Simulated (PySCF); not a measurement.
**One change at a time: excitation energies**

Method: TDDFT B3LYP/def2-SVPD, vertical, gas phase, core orbitals frozen in the response in PySCF 2.14.0, density-fitted response routines. Geometries: GFN2-xTB; one conformer of each isolated species. Triplets are in the Tamm–Dancoff approximation.

Parent: `CP(CP)C1CC1`, with lowest singlet excitation energy 5.96 eV, S1–T1 gap 0.68 eV, lowest triplet energy 5.28 eV, HOMO–LUMO gap 6.74 eV. Its spectrum: 5.96 eV (f 0.041); 6.10 eV (f 0.021); 6.18 eV (f 0.048); 6.42 eV (f 0.043); 6.49 eV (f 0.106).

Shifts from the parent:

```tsv
change	SMILES	Δ S1 (eV)	Δ S1−T1 (eV)	Δ T1 (eV)	Δ gap (eV)
cPr replaced by CH2OCH3	COCP(C)CP	-0.34	-0.12	-0.22	-0.25
cPr replaced by CH2PH2	CP(CP)CP	-0.13	+0.04	-0.16	-0.10
```

Question: Predict the same shifts for this change: cPr replaced by CH2CN (`CP(CP)CC#N`).

Answer: Δ lowest singlet excitation energy -0.02 eV, Δ S1–T1 gap +0.18 eV, Δ lowest triplet energy -0.20 eV, Δ HOMO–LUMO gap +0.05 eV. Spectrum: 209 nm (f 0.044); 201 nm (f 0.024); 198 nm (f 0.031); 193 nm (f 0.065); 191 nm (f 0.046). S1 falls most with cPr replaced by CH2OCH3 (-0.34 eV); all changes lower it. S1 is simply the lowest singlet of each species and needn't be the same kind of state throughout.

Time and hardware: 4 timed runs behind this (TDDFT B3LYP/def2-SVPD; inputs of 16 to 19 atoms) took 68 s to 2.3 min of wall time each, on one thread (processor not recorded).
